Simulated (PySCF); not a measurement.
Ranking problems on computed properties.

All species are isolated and taken at one optimised geometry, non-relativistic unless stated. Electronic properties by PySCF.

The conformers computed, where there is a choice (atom-mapped SMILES and torsion angles):
- `[cH:1]1[n:2][nH:3][n:4][c:5]1[CH:6]1[CH2:7][CH2:8]1`: N4–C5–C6–C7 -33°
- `[CH3:1][NH:2][BH:3][PH2:4]`: C1–N2–B3–P4 174°, H–P4–B3–N2 133°, H–P4–B3–N2 36°
- `[CH3:1][CH2:2][SiH2:3][N:4]([CH:5]([CH3:6])[CH3:7])[CH:8]([CH3:9])[CH3:10]`: C1–C2–Si3–N4 59°, C2–Si3–N4–C5 -120°, Si3–N4–C5–C6 -63°, Si3–N4–C8–C9 112°

(1) Rank by electronic spatial extent ⟨r²⟩ about the centre of nuclear charge, highest first (wB97X-D/def2-SVPD at GFN2-xTB geometries).
A. `Cc1nncnc1C`
B. `C[C@@H]1[C@H]2C[C@@H]3[C@H]2[C@]13Cl`
C. `c1n[nH]nc1C1CC1`
D. `Cc1cnnc(C)n1`

(2) Rank by dipole moment, lowest first (wB97X-D/def2-SVPD at GFN2-xTB geometries).
A. `CC1=NC=NN=C1C`
B. `Cc1cnnc(n1)C`
C. `C[C@@H]1[C@H]2C[C@@H]3[C@H]2[C@]13Cl`
D. `c1n[nH]nc1C1CC1`

(3) Rank by smallest rotational constant, highest first (PBE0-D3(BJ)/def2-SVP).
A. `CNBP` (CH7BNP)
B. `N#C[Si@H](Cl)[GeH3]` (CH4ClGeNSi)
C. `N#[S+]` ([NS]+)
D. `CC[SiH2]N(C(C)C)C(C)C` (C8H21NSi)

(4) Give the two extremes of that set in cm⁻¹.

Results:

(1) B (1022 bohr²), C (934 bohr²), D (912 bohr²), A (853 bohr²).

(2) D (0.76 D), C (2.09 D), B (3.14 D), A (3.65 D).

(3) C (25.318 GHz), A (2.101 GHz), B (0.835 GHz), D (0.709 GHz).

(4) `CC[SiH2]N(C(C)C)C(C)C`: 0.0236 cm⁻¹; `N#[S+]`: 0.8445 cm⁻¹.

Wall times: PBE0-D3(BJ)/def2-SVP geometry optimisation (4 runs, 2 to 31 atoms), 0.99 s to 15 min each; TDDFT wB97X-D/def2-SVPD (4 runs, 15 to 17 atoms), 50 to 98 s each. They ran on one thread of Arm Neoverse V1 or Intel Xeon 6975P-C (where recorded). This isn't a like-for-like benchmark. Some hosts were shared with other jobs.
